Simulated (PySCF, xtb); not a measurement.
B(H)(Me)(vinyl) (C₃H₇B), SMILES C=CBC.

Geometry optimised at B3LYP-D3(BJ)/def2-SVP. This is a generated structure with no PubChem entry under its InChIKey; it may be hypothetical. One conformer was computed; it need not be the lowest.

Computed with IEF-PCM-ωB97X/def2-SVP in PySCF.

The values are the electrostatic part of the solvation free energy, E(continuum) − E(gas) at the gas-phase geometry, in a cavity of scaled van der Waals radii (PySCF's table); cavitation and dispersion terms are not included. In vacuum the orbital gap is 11.09 eV. The dipole moment in vacuum is 0.91 D.

Computed values in water (ε = 78.36), methanol (ε = 32.61), acetone (ε = 20.49):
```
solvent       ε  ΔG(elec) (kcal/mol)  dipole (D)  gap (eV)
--------  -----  -------------------  ----------  --------
water     78.36                 -1.3        1.24     11.09
methanol  32.61                 -1.3        1.23     11.09
acetone   20.49                 -1.2        1.22     11.09
```

For comparison, GFN2-xTB/ALPB(water) (xtb, at the GFN2-xTB geometry, all terms of that model) gives -0.8 kcal/mol.
